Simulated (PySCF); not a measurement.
Cu(CNMe)(OH), C2H4CuNO (singlet state).
SMILES: `C[N+]#[C-]->[Cu][OH]`

The closed-shell ground state was solved at several levels (PySCF, density fitting, gas phase, non-relativistic). Geometry: PBE0-D3(BJ)/def2-SVP; no solvent, vibrations or thermal averaging.

```json
{"level": "wB97X-D/def2-SVPD", "basis functions": "149", "total energy (Eh)": "-1848.7228", "HOMO (eV)": "-8.09", "LUMO (eV)": "0.68", "gap (eV)": "8.77", "dipole (D)": "8.94"}
{"level": "PBE0/pcSseg-1 (pcSseg-2 on Cu)", "basis functions": "161", "total energy (Eh)": "-1848.6521", "HOMO (eV)": "-5.83", "LUMO (eV)": "-0.73", "gap (eV)": "5.10", "dipole (D)": "8.31"}
{"level": "PBE/pcSseg-1 (pcSseg-2 on Cu)", "basis functions": "161", "total energy (Eh)": "-1848.6743", "HOMO (eV)": "-4.51", "LUMO (eV)": "-1.60", "gap (eV)": "2.91", "dipole (D)": "7.38"}
{"level": "B3LYP/pcSseg-1 (pcSseg-2 on Cu)", "basis functions": "161", "total energy (Eh)": "-1849.2018", "HOMO (eV)": "-5.59", "LUMO (eV)": "-0.95", "gap (eV)": "4.64", "dipole (D)": "8.15"}
```

Task: What might PBE/pcJ-1 (pcSseg-1 on Cu) (193 basis functions) give for the same quantities?

Result: Total energy -1848.4845 Eh, HOMO -4.38 eV, LUMO -1.55 eV, gap 2.83 eV, dipole 7.40 D.

Task: Over all these levels, which gives the widest orbital gap and which the narrowest?

Result: wB97X-D/def2-SVPD (range-separated hybrid) has the widest, 8.77 eV, and PBE/pcJ-1 (pcSseg-1 on Cu) (GGA) the narrowest, 2.83 eV. Functional and basis both differ between the two, so the spread mixes both effects.

Task: In the pcSseg-1 (pcSseg-2 on Cu) basis, how does the gap go with the fixed share of exact exchange?

Result: PBE (0 %) 2.91 eV; B3LYP (20 %) 4.64 eV; PBE0 (25 %) 5.10 eV. Each rise in the share widens the gap here.

Task: How far do the dipole and the HOMO energy spread over the levels?

Result: The dipole runs from 7.38 to 8.94 D (mean 8.04 D) and the HOMO from -8.09 to -4.38 eV.

The pairwise dispersion term of wB97X-D wasn't added to the energies; at a given geometry it leaves orbitals and properties as they are.

Wall-clock times with 9 atoms in the input: B3LYP/pcSseg-1 Cu:pcSseg-2 NMR shielding, 13 s; PBE0/pcSseg-1 Cu:pcSseg-2 NMR shielding, 22 s; PBE/pcSseg-1 Cu:pcSseg-2 NMR shielding, 23 s; TDDFT wB97X-D/def2-SVPD, 26 s; PBE/pcJ-1 Cu:pcSseg-1 indirect spin-spin coupling, 31 s. They ran on one thread of Arm Neoverse V1. This isn't a like-for-like benchmark. The hosts were shared with other jobs, which can slow a run.
